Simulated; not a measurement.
Input (r2SCAN0/def2-TZVPD):

Input:
```yaml
crystal:
  periodic: [false, false, false]
  atoms:
    - {symbol: P, position_ang: [-1.00461171, -0.37909113, -0.03250634]}
    - {symbol: P, position_ang: [1.00461171, 0.37909113, 0.03250634]}
    - {symbol: H, position_ang: [-1.59475521, 0.19172810, 1.11421367]}
    - {symbol: H, position_ang: [-1.58868246, 0.36373926, -1.07947105]}
    - {symbol: H, position_ang: [1.58868246, -0.36373926, 1.07947105]}
    - {symbol: H, position_ang: [1.59475521, -0.19172810, -1.11421367]}
basis:
  gaussian:
    orbitals: def2-TZVPD
hamiltonian:
  xc: {name: r2SCAN0}
total_charge: 1
magnetization: {spin_polarized: true, initial_magnetization: 1}
output: {forces: true}
```

End of the output:

```
integrals: 0.04 GiB planned
788 factors; their error is unknown
mean field: 0.54 GiB planned
mean field evaluation 1: about -18631.4210 eV, gradient 1.4e1 eV
mean field evaluation 2: about -18632.0646 eV, gradient 1.0e1 eV
mean field evaluation 4: about -18632.6196 eV, gradient 4.3e-1 eV
mean field evaluation 8: about -18632.6700 eV, gradient 1.3e-1 eV
mean field evaluation 16: about -18632.6702 eV, gradient 1.2e-4 eV
mean field -18632.67015305 eV, -684.7379984470 hartree, gradient 2.5e-5 eV, S^2 0.772943; 0 other end points of the search recorded, 0 dependent functions left out
the calculation of the forces begins
reference -18632.67016195 eV, -684.7379987744 hartree; 17, 16 occupied and 105, 106 virtual orbitals, 788 factors
Total energy: -18632.67016195 eV, -684.7379987744 hartree
Atom 0 at    -1.004612    -0.379091    -0.032506 Å, force     0.264391     0.237332     0.019342 eV/Å
Atom 1 at     1.004612     0.379091     0.032506 Å, force    -0.264391    -0.237332    -0.019342 eV/Å
Atom 2 at    -1.594755     0.191728     1.114214 Å, force     0.039477    -0.044434    -0.078184 eV/Å
Atom 3 at    -1.588682     0.363739    -1.079471 Å, force     0.039066    -0.056094     0.070519 eV/Å
Atom 4 at     1.588682    -0.363739     1.079471 Å, force    -0.039066     0.056094    -0.070519 eV/Å
Atom 5 at     1.594755    -0.191728    -1.114214 Å, force    -0.039477     0.044434     0.078184 eV/Å
Dipole moment:     0.000000     0.000000     0.000000 e Å
```
